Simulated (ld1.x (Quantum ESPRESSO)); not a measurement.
Which change was made? (U, TM)

U (Z = 92), norm-conserving Troullier–Martins (Kleinman–Bylander form), made with ld1.x (Quantum ESPRESSO) 7.5 (PBE, scalar-relativistic). Core [Rn], reference 5f3 6d1 7s1.75 7p0.25. Waves: 7s (bound): rc 3.25 bohr; 7p (bound): rc 4.15 bohr; 5f (bound): rc 1.15 bohr; 6d (bound): rc 3.70 bohr. Local part: the d channel. Core correction: a·sin(br)/r model core inside 0.60 bohr.

Cutoffs, loose and tight: the cutoffs (Ry, on a coarse ladder) from which the occupation-weighted sum of valence levels, in a spherical-Bessel basis at the reference potential, stays within 10 and 1 mRy of its value at 400 Ry. They do not see the model core or the augmentation charge, which bear on the density cutoff. Test errors are all-electron minus pseudo excitation energies from the reference, over the configurations 5f3 6d1 7s2 7p0; 5f3 6d1 7s1 7p0; 5f3 6d1 7s0 7p0; 5f4 6d1 7s0 7p0; 5f2 6d0 7s0 7p0; 5f3 6d1 7s1 7p1; 5f3 6d0 7s2 7p1; variants that change the core or the reference have their own tests. The largest error is taken over the tests solved by every variant that gives reliable tests at all, those not shown here included: 5f3 6d1 7s0 7p0; 5f3 6d1 7s1 7p0; 5f3 6d1 7s1 7p1; 5f3 6d1 7s2 7p0.

The base gives: outcome: generated; cutoff, loose: 140 Ry; cutoff, tight: 160 Ry; bound ghosts: s; largest test error (meV): -59.

Question: After one change the result is: outcome: failed: run_pseudo: Errors in PS-KS equation. Which change was it?
A. wave 5f (bound): rc 1.15 bohr becomes 5f (bound): rc 0.94 bohr
B. wave 5f (bound): rc 1.15 bohr becomes 5f (bound): rc 0.78 bohr
C. wave 5f (bound): rc 1.15 bohr becomes 5f (bound): rc 1.32 bohr

Answer: B. The others give: wave 5f (bound): rc 1.15 bohr becomes 5f (bound): rc 1.32 bohr → outcome: generated; cutoff, loose: 110 Ry; cutoff, tight: 140 Ry; bound ghosts: s; largest test error (meV): -59 | wave 5f (bound): rc 1.15 bohr becomes 5f (bound): rc 0.94 bohr → outcome: generated; cutoff, loose: 230 Ry; cutoff, tight: 260 Ry; bound ghosts: s; largest test error (meV): -59.

Run times: 4 timed runs behind this (1 unconverged or failed) lasted 0.59 to 2 s of wall time each, on one thread (processor not recorded).
